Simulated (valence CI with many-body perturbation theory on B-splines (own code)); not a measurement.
# No86+: key properties

Computed by configuration interaction combined with many-body perturbation theory (CI+MBPT): six valence electrons over a frozen Dirac-Fock core [Ne], a basis of 9 s, 9 p, 8 d, 6 f, 3 g, 1 h functions for each j, with the one-electron correlation potential Σ1 (screened to all orders), the two-electron term Σ2, the three-electron term Σ3, Breit, model QED; selected single and double excitations, second order for the rest, scaled by the run's own slope (own B-spline code, finite nucleus).

The last digits are not significant, and no measured levels were compared; by estimate large intervals hold to a few tenths of a per cent, small ones and those within an open d or f shell to about a per cent. Among the levels kept, up to 1400 cm⁻¹ of a level comes from second order outside the variational space, and about a tenth of that is noise between levels of different J, which matters for small intervals.

Levels are named by their leading jj configuration (3d3/2^4 stands for four electrons in 3d with j = 3/2), which in mixed levels can hold well under half, so a name can repeat and another be missing.

Rates and lifetimes use the calculated energies. Strong lines usually hold to 10 to 20 %, long lifetimes can be off by a factor of two.

**Question.** What is the ground level?

**Answer.** (3s^2 3p1/2^2 3p3/2^2) J=2, composition 67 % 3s2 3p4 3P + 33 % 3s2 3p4 1D, g = 1.309.

**Question.** How well does LS coupling describe the low levels?

**Answer.** Among the lowest 20 levels the leading LS term, summed over configurations, holds 45 % on average. For single configurations the figures are 45 % in LS and 100 % in jj coupling. Terms mix most in the J = 2 level at 81.88 Ry, where the leading one holds 23 %.

**Question.** What are the static dipole polarisabilities of the lowest levels?

**Answer.** (3s^2 3p1/2^2 3p3/2^2) J=2 0.000610; (3s^2 3p1/2^2 3p3/2^2) J=0 0.000609 bohr³, of which the core gives 9.76e-06.

**Question.** Among levels below 184.85 Ry, which E1 lines absorb most strongly from the ground level?

**Answer.** to (3s^2 3p1/2 3p3/2^2 3d3/2) J=2 at 0.5692 nm, f = 0.414; to (3s^2 3p1/2 3p3/2^2 3d3/2) J=3 at 0.5736 nm, f = 0.355; to (3s^2 3p1/2 3p3/2^2 3d3/2) J=1 at 0.5607 nm, f = 0.191.

**Question.** Name the longest-lived excited levels whose lifetime is computed, and their main decay.

**Answer.** (3s^2 3p1/2^2 3p3/2 3d3/2) J=0 at 27.38 Ry lives 295 ms, mostly by M1 to (3s^2 3p1/2^2 3p3/2 3d3/2) J=1; (3s^2 3p1/2^2 3p3/2^2) J=0 at 2.22 Ry lives 37.0 ms, mostly by E2 to (3s^2 3p1/2^2 3p3/2^2) J=2; (3s^2 3p1/2^2 3p3/2 3d5/2) J=4 at 52.53 Ry lives 4.32 ns, mostly by M1 to (3s^2 3p1/2^2 3p3/2 3d3/2) J=3.

**Question.** What is the ionisation energy?

**Answer.** 12799 eV; NIST lists 12800 ± 240 eV (theoretical).

**Question.** Where does the other parity begin?

**Answer.** At (3s^2 3p1/2^2 3p3/2 3d3/2) J=2, 26.31 Ry.

Timing: the run behind this took 6.2 min (wall time) on one thread of Intel Xeon at 2.3 GHz. The host was shared with other jobs.
